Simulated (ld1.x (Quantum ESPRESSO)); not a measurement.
# Pa: PAW pseudisation with PBEsol, fully relativistic reference atom.

ld1.x (Quantum ESPRESSO) 7.5 was run on this input:

```
&input
   title='Pa', zed=91., rel=2, dft='PBESOL', iswitch=3,
   config='[Rn] 5f2 6d1 7s2 7p0', rel_dist='average',
   nld=7, rlderiv=5.00, eminld=-4.0, emaxld=5.0, deld=0.02
 /
 &inputp
   pseudotype=3, lpaw=.true., tm=.true., lloc=-1, rcloc=4.30,
   nlcc=.false.,
   which_augfun='PSQ', rmatch_augfun=0.90,
   file_pseudopw='Pa.UPF', file_wfcaegen='ae.wfc', file_wfcncgen='nc.wfc', file_beta='beta', file_chi='chi', file_wfcusgen='us.wfc'
 /
8
7S  1  0   2.00   0.00  2.55  3.35  0.0
7S  1  0   0.00   2.55  2.55  3.35  0.0
6P  2  1   6.00   0.00  2.40  3.15  0.0
7P  3  1   0.00   0.00  2.40  3.15  0.0
6D  3  2   1.00   0.00  3.45  4.60  0.0
6D  3  2   0.00   0.65  3.45  4.60  0.0
5F  4  3   2.00   0.00  0.95  1.25  0.0
5F  4  3   0.00   0.25  0.95  1.25  0.0
 &test
   configts(1)='5f2 6p6 6d1 7s2 7p0'
 /
```

Command:

```bash
ld1.x < Pa.in > Pa.out
```

Output (shortened: banner, matrices, multipoles, cross overlaps and the repeated all-electron block are left out):

```
[... start of the log left out ...]
     Speed at rcutus      0.207 a.u.,  v/c =  0.001510,  (v/c)^2 =  0.00000228

     Wfc 6D LC norm =  0.99993880 SC norm =  0.00006118 missing  0.00000002
     Speed at rcutus      0.164 a.u.,  v/c =  0.001199,  (v/c)^2 =  0.00000144

     Wfc 6D LC norm =  0.99994640 SC norm =  0.00005285 missing  0.00000076
     Speed at rcutus      0.189 a.u.,  v/c =  0.001379,  (v/c)^2 =  0.00000190

     Wfc 5F LC norm =  0.99974018 SC norm =  0.00025982 missing  0.00000000
     Speed at rcutus      2.500 a.u.,  v/c =  0.018243,  (v/c)^2 =  0.00033280

     Wfc 5F LC norm =  0.99975491 SC norm =  0.00024502 missing  0.00000008
     Speed at rcutus      2.469 a.u.,  v/c =  0.018014,  (v/c)^2 =  0.00032451
      Wfc-us  7S rcutus= 3.367  Estimated cut-off energy=    10.78 Ry
      Wfc-us  7S rcutus= 3.367  Estimated cut-off energy=     8.49 Ry
      Wfc-us  6P rcutus= 3.124  Estimated cut-off energy=     9.11 Ry
      Wfc-us  6P rcutus= 3.124  Estimated cut-off energy=     8.85 Ry
      Wfc-us  7P rcutus= 3.124  Estimated cut-off energy=    16.99 Ry
      Wfc-us  7P rcutus= 3.124  Estimated cut-off energy=    16.38 Ry
      Wfc-us  6D rcutus= 4.546  Estimated cut-off energy=     5.71 Ry
      Wfc-us  6D rcutus= 4.546  Estimated cut-off energy=     5.67 Ry
      Wfc-us  6D rcutus= 4.546  Estimated cut-off energy=     5.05 Ry
      Wfc-us  6D rcutus= 4.546  Estimated cut-off energy=     4.94 Ry
      Wfc-us  5F rcutus= 1.239  Estimated cut-off energy=   100.07 Ry
      Wfc-us  5F rcutus= 1.239  Estimated cut-off energy=    99.90 Ry
      Wfc-us  5F rcutus= 1.239  Estimated cut-off energy=   101.10 Ry
      Wfc-us  5F rcutus= 1.239  Estimated cut-off energy=   100.77 Ry

     Required augmentation: PSQ   radius:    0.900000

 %%%%%%%%%%%%%%%%%%%%%%%%%%%%%%%%%%%%%%%%%%%%%%%%%%%%%%%%%%%%%%%%%%%%%%%%%%%%%%
     Error in routine find_q (1):
     too many iterations
 %%%%%%%%%%%%%%%%%%%%%%%%%%%%%%%%%%%%%%%%%%%%%%%%%%%%%%%%%%%%%%%%%%%%%%%%%%%%%%

     stopping ...
```

The run stopped because no Bessel wave vectors were found for the pseudised augmentation function at its matching radius.

The run took about 0.97 s on one core of a shared server CPU.
